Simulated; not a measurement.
Ionisation ladder of uranium, from U22+ to U43+. Each ion is in the ground configuration listed by NIST, and IE = E(next ion) - E(this ion). Method: non-relativistic Kohn-Sham, TPSS, spin-polarised, spherical densities, point nucleus; open shells are filled with parallel spins first (spin-orbit coupling, left out, can overturn this in heavy ions); meta-GGA in the generalised Kohn-Sham scheme; relativity is left out, which matters for an element this heavy; computed with a radial shooting solver on a logarithmic mesh with Libxc functionals.

species,configuration,E (hartree),"IE, Delta-SCF (eV)","IE, NIST (eV)",kind,error (eV)
U22+,[Xe] 4f14 5d2,-25493.2100,554.43,557,theory,-2.6
U23+,[Xe] 4f14 5d1,-25472.8352,583.12,585,theory,-1.9
U24+,[Xe] 4f14,-25451.4058,709.70,730,theory,-20.3
U25+,[Kr] 4d10 4f14 5s2 5p5,-25425.3247,739.85,770,theory,-30.1
U26+,[Kr] 4d10 4f14 5s2 5p4,-25398.1356,769.63,800,theory,-30.4
U27+,[Kr] 4d10 4f14 5s2 5p3,-25369.8522,808.73,840,theory,-31.3
U28+,[Kr] 4d10 4f14 5s2 5p2,-25340.1319,839.80,930,theory,-90.2
U29+,[Kr] 4d10 4f14 5s2 5p1,-25309.2698,870.46,970,theory,-99.5
U30+,[Kr] 4d10 4f14 5s2,-25277.2809,957.22,1070,theory,-112.8
U31+,[Kr] 4d10 4f14 5s1,-25242.1038,992.35,1110,theory,-117.7
U32+,[Kr] 4d10 4f14,-25205.6357,1314.4,1210,theory,+104.4
U33+,[Kr] 4d10 4f13,-25157.3326,1377.6,1290,theory,+87.6
U34+,[Kr] 4d10 4f12,-25106.7049,1441.9,1370,theory,+71.9
U35+,[Kr] 4d10 4f11,-25053.7172,1507.0,1440,theory,+67.0
U36+,[Kr] 4d10 4f10,-24998.3347,1573.1,1520,theory,+53.1
U37+,[Kr] 4d10 4f9,-24940.5237,1640.1,1590,theory,+50.1
U38+,[Kr] 4d10 4f8,-24880.2519,1707.9,1670,theory,+37.9
U39+,[Kr] 4d10 4f7,-24817.4877,1794.8,1750,theory,+44.8
U40+,[Kr] 4d10 4f6,-24751.5288,1865.7,1830,theory,+35.7
U41+,[Kr] 4d10 4f5,-24682.9673,1937.4,1910,theory,+27.4
U42+,[Kr] 4d10 4f4,-24611.7701,2010.0,1990,theory,+20.0
U43+,[Kr] 4d10 4f3,-24537.9048,2083.4,2070,theory,+13.4

Reference values: NIST Atomic Spectra Database (exp. = measured, semi-emp. = semi-empirical, theory = theoretical value adopted there). The ionisation energy per charge of the ion left behind rises most, in proportion, at U32+ ([Kr] 4d10 4f14), from 31.011 to 39.830 eV. Relativity is left out here, which matters for elements this heavy. Open shells are spherical and high-spin; term and fine-structure splittings are not resolved.

Timing: 23 timed runs behind this took 0.15 to 0.24 s of wall time each (median 0.18 s), on one thread (processor not recorded).
